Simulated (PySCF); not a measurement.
B(H)2(F)(HNMe2) (C₂H₉BFN), SMILES BF.CNC (of its parts, which are bonded in the computed structure), neutral, multiplicity 1.

Geometry: PBE-D3(BJ)/def2-SVP. The structure was generated by enumeration; whether it is a known compound was not checked.

Two levels are set side by side: TDDFT-PBE/def2-SVPD (PySCF) and TDDFT-ωB97X/def2-SVPD (PySCF). Vertical, same geometry. The lowest singlet is HOMO→LUMO 100 % with PBE and HOMO→LUMO 74 % with the other functional; states are paired by order. Differences are taken from unrounded values.

```
quantity                              TDDFT-ωB97X
------------------------------------  -----------
lowest singlet excitation (eV)               7.65
lowest triplet excitation (TDA) (eV)         7.61
```

Question: What does TDDFT-PBE give, and how far is it from TDDFT-ωB97X? (An estimate is asked for; the answer gives what the named calculation found.)

Answer: 
```json
[
 {"quantity": "lowest singlet excitation (eV)", "TDDFT-PBE": "5.41", "TDDFT-PBE minus TDDFT-ωB97X": "-2.25"},
 {"quantity": "lowest triplet excitation (TDA) (eV)", "TDDFT-PBE": "5.35", "TDDFT-PBE minus TDDFT-ωB97X": "-2.27"}
]
```

Functionals without exact exchange tend to place singlet excitations lower, as here. Differences between two approximate levels are no errors against the true value.

Rough cost on one machine, each run with all the roots and properties that it gave: TDDFT-ωB97X against TDDFT-PBE about 7 times.
